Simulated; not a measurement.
Two members of one family (Ln(SMe)3), computed with an electronic-structure code in the gas phase; def2 core potentials for Er, Ho, no spin–orbit coupling. HOMO and LUMO are taken over both spins. With an open 4f shell the SCF may have ended above the lowest state. The structures are stationary points that may keep the symmetry of their start.

First: Ho(SMe)3 (quintet, charge 0, PBE-D4/def2-SVP geometry).

Cartesian coordinates in Å:
```
Ho -1.236 0.139 0.267
S -0.731 -1.062 2.461
C 0.970 -0.582 1.951
H 1.053 -0.144 0.910
H 1.635 -1.468 1.915
H 1.398 0.163 2.648
S -2.203 2.484 0.323
C -0.886 2.836 -0.914
H -0.234 1.951 -1.161
H -0.208 3.627 -0.537
H -1.327 3.163 -1.876
S -0.002 -0.670 -1.828
C 0.378 -2.340 -1.143
H -0.052 -2.503 -0.127
H 1.476 -2.475 -1.073
H -0.032 -3.117 -1.816
```

| level | HOMO (eV) | LUMO (eV) | gap (eV) |
| --- | --- | --- | --- |
| PBE-D4/def2-SVP | -5.41 | -4.67 | 0.74 |
| PBE-D4/def2-TZVP | -5.52 | -4.77 | 0.75 |
| PBE0-D4/def2-SVP | -6.56 | -2.15 | 4.42 |

Metal–donor distances: 3 × S 2.54 to 2.56 Å, 2 × C 2.87 to 2.96 Å.

Second: Er(SMe)3 (quartet, charge 0, PBE-D4/def2-SVP geometry).

```xyz
16

Er    1.087    0.700   -0.073
S     0.116    1.965    1.918
C    -0.815    0.381    2.016
H    -0.705   -0.301    1.121
H    -1.906    0.576    2.057
H    -0.517   -0.202    2.910
S     3.138   -0.736    0.351
C     2.111   -2.049   -0.428
H     1.077   -1.717   -0.726
H     1.979   -2.895    0.274
H     2.587   -2.420   -1.357
S    -0.553    0.050   -1.940
C    -1.708    1.445   -1.582
H    -1.399    2.055   -0.703
H    -2.716    1.039   -1.370
H    -1.775    2.109   -2.467
```

What does the change do? Estimate second minus first.


```csv
level,Δ HOMO (eV),Δ LUMO (eV),Δ gap (eV)
PBE-D4/def2-SVP,0.02,-0.12,-0.15
PBE-D4/def2-TZVP,0.04,-0.11,-0.15
PBE0-D4/def2-SVP,0.02,-0.30,-0.31
```

Metal–donor distances: 3 × S 2.54 to 2.57 Å, 2 × C 2.84 to 2.96 Å.

Wall times with 16 atoms in the input: PBE-D4/def2-SVP single point (2 runs), 24 to 70 s each; PBE-D4/def2-TZVP single point (2 runs), 44 s to 2.2 min each; PBE0-D4/def2-SVP single point (2 runs), 77 s to 2.9 min each; PBE0-D4/def2-TZVP single point, 5.8 min; PBE-D4/def2-SVP relaxation (2 runs), 2.3 to 17 min each. They ran on 4 threads of Intel Xeon 6975P-C or Intel Xeon at 2.5 GHz. Launch command of the longest: `dft run in.yaml --threads 4 --pin off --events-out ev --progress --plain --max-ram 6963MiB`. This isn't a like-for-like benchmark. The hosts were shared with other jobs. The program was a development build.
